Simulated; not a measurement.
Input (B3LYP-D3(BJ)/def2-TZVP):

Input:
```yaml
crystal:
  periodic: [false, false, false]
  atoms:
    - {symbol: Sb, position_ang: [-0.00919503, 0.00126447, 0.99205898]}
    - {symbol: Cl, position_ang: [0.91571286, -1.47820890, -0.50287262]}
    - {symbol: Cl, position_ang: [-0.98779791, 1.46703460, -0.48212169]}
basis:
  gaussian:
    orbitals: def2-TZVP
hamiltonian:
  xc: b3lyp
  dispersion: d3bj
total_charge: 1
relax: {f_tol: 0.002, max_steps: 150}
```

Output:

```
Functional definition: B3LYP
integrals: 0.05 GiB planned
962 factors; their error is unknown
mean field: 0.46 GiB planned
mean field evaluation 1: about -31574.2402 eV, gradient 4.7e1 eV
mean field evaluation 2: about -31546.1428 eV, gradient 1.1e2 eV
mean field evaluation 4: about -31580.1159 eV, gradient 5.5e0 eV
mean field evaluation 8: about -31580.3914 eV, gradient 4.0e-1 eV
mean field evaluation 16: about -31580.3915 eV, gradient 1.6e-5 eV
mean field -31580.39151202 eV, -1160.5579821086 hartree, gradient 1.6e-5 eV, S^2 0.000000; 0 other end points of the search recorded, 0 dependent functions left out
the calculation of the forces begins
reference -31580.39173998 eV, -1160.5579904859 hartree; 28, 28 occupied and 96, 96 virtual orbitals, 962 factors
relax step   1: F+E_penalty+E_count = -31580.59299596 eV  Δ(F+E_penalty+E_count) = +0.000e0 eV  max|allowed force component| = 5.834e-1 eV/Å  Δτ_max = 0.0000 Å  (33 SCF iters, accepted)
these checks for a lower state are left out or cut short: starts, cluster_reference, orbital_swaps, neighbouring_geometries, increment
integrals: 0.05 GiB planned
962 factors; their error is unknown
mean field: 0.46 GiB planned
mean field -31580.40016768 eV, -1160.5583001984 hartree, gradient 1.1e-5 eV, S^2 0.000000; 0 other end points of the search recorded, 0 dependent functions left out
the calculation of the forces begins
reference -31580.40039463 eV, -1160.5583085386 hartree; 28, 28 occupied and 96, 96 virtual orbitals, 962 factors
relax step   2: F+E_penalty+E_count = -31580.60239066 eV  Δ(F+E_penalty+E_count) = -9.395e-3 eV  max|allowed force component| = 2.002e-1 eV/Å  Δτ_max = 0.0254 Å  (35 SCF iters, accepted)
these checks for a lower state are left out or cut short: starts, cluster_reference, orbital_swaps, neighbouring_geometries, increment
integrals: 0.05 GiB planned
962 factors; their error is unknown
mean field: 0.46 GiB planned
mean field evaluation 32: about -31580.4014 eV, gradient 1.1e-5 eV
mean field -31580.40144300 eV, -1160.5583470652 hartree, gradient 1.1e-5 eV, S^2 0.000000; 0 other end points of the search recorded, 0 dependent functions left out
the calculation of the forces begins
reference -31580.40167018 eV, -1160.5583554139 hartree; 28, 28 occupied and 96, 96 virtual orbitals, 962 factors
relax step   3: F+E_penalty+E_count = -31580.60353383 eV  Δ(F+E_penalty+E_count) = -1.143e-3 eV  max|allowed force component| = 3.808e-4 eV/Å  Δτ_max = 0.0068 Å  (36 SCF iters, accepted)
integrals: 0.05 GiB planned
962 factors; their error is unknown
mean field: 0.46 GiB planned
mean field -31580.40144300 eV, -1160.5583470652 hartree, gradient 1.1e-5 eV, S^2 0.000000; 1 other end points of the search recorded, 0 dependent functions left out
the calculation of the forces begins
reference -31580.40167018 eV, -1160.5583554139 hartree; 28, 28 occupied and 96, 96 virtual orbitals, 962 factors
Total energy: -31580.60376101 eV, -1160.5657821152 hartree
Atom 0 at    -0.009541     0.001193     0.973461 Å, force    -0.000012     0.000006    -0.000381 eV/Å
Atom 1 at     0.911852    -1.471932    -0.493537 Å, force    -0.000027     0.000048     0.000187 eV/Å
Atom 2 at    -0.983591     1.460829    -0.472859 Å, force     0.000039    -0.000054     0.000194 eV/Å
Dipole moment:     0.008444     0.002163     0.467173 e Å
```
